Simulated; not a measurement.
The same ligand exchange along the group B, Al, Ga, In.

Computed with an electronic-structure code on PBE0-D4/def2-TZVP structures; ΔE is electronic, products minus reactants. CCSD(T)/CBS adds triple-zeta CCSD(T) − MP2 to the extrapolated MP2 energy (def2 sets, frozen cores). This one scheme is used for every species. def2 core potentials past Kr. For Ga, In, Se outer-core shells are correlated without core-valence functions, which leaves a few kJ/mol of doubt a bond. Scalar relativity is left out up to krypton. One conformer a species, not always the lowest.

Problem. Order these by ΔE at CCSD(T)/CBS, lowest first. (Estimate.)
A. `FB(F)[SiH3]` + `C[SeH]` → `C[Se]B(F)F` + SiH₄
B. `[F][Al]([F])[SiH3]` + `C[SeH]` → `C[Se][Al]([F])[F]` + SiH₄
C. `[F][In]([F])[SiH3]` + `C[SeH]` → `C[Se][In]([F])[F]` + SiH₄
D. `[F][Ga]([F])[SiH3]` + `C[SeH]` → `C[Se][Ga]([F])[F]` + SiH₄

Solution. B (-102.7 kJ/mol), A (-81.4 kJ/mol), D (-67.4 kJ/mol), C (-55.7 kJ/mol).

Largest T1 diagnostic: 0.016, for `[F][In]([F])[SiH3]`.

Wall-clock times of runs on species here: PBE0-D4/def2-TZVP vibrational analysis (10 runs), 9 s to 3 min each. They ran on 2 to 4 threads of various AMD EPYC and Arm Neoverse processors (where recorded). Some shared hosts; development build.
